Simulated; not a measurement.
The same atomization along the group B, Al, Ga.

Isolated molecules relaxed with PBE0-D4/def2-TZVP; ΔE leaves out vibrations. CBS: MP2 limit from def2 TZ/QZ plus the TZ coupled-cluster correction, frozen cores. This one scheme is used for every species, atoms too. For atomizations the MP2-based limit and the directly extrapolated one differ by several kJ/mol either way, and by 10 to 25 for some Ge, Se and Sn compounds, so smaller differences from it don't rank the levels. DFT in def2-TZVPP. Open shells (•) are unrestricted, without spin–orbit coupling. Spin–orbit coupling would lower the free atoms: a little for Al, B, C, O, S; clearly for Br, Ga. Bonds to Br, Ga are less sure, by a few kJ/mol each and by 10 to 20 or more in all where they break to atoms, as the def2 sets lack core-valence functions. Scalar relativity is left out up to krypton. One conformer a species, not always the lowest.

| reaction | CCSD(T)/CBS(def2) (kcal/mol) |
| --- | --- |
| `COB(S)Br` → Br• + C• + B• + 4 H• + O• + S• | 803.0 |
| `C[O][Al]([SH])[Br]` → Br• + C• + Al• + 4 H• + O• + S• | 766.4 |
| `C[O][Ga]([SH])[Br]` → Br• + C• + Ga• + 4 H• + O• + S• | ? |

Question: Fill in the missing values. (An estimate is asked.)

Answer: The calculation gave: `C[O][Ga]([SH])[Br]` → Br• + C• + Ga• + 4 H• + O• + S•: +720.9 kcal/mol.

Largest T1 diagnostic: 0.018, for Al•.

Wall-clock times of runs on species here (9 atoms): PBE0-D4/def2-TZVPP single point (3 runs), 3.2 to 7.5 s each on 2 to 4 threads; PBE0-D4/def2-TZVP vibrational analysis (3 runs), 92 s to 3 min each on 2 to 4 threads, plus one NVIDIA H100 GPU for one of the runs. The processor was AMD EPYC 7R13 (where recorded). Some hosts and some GPUs were shared, and the program was a development build.
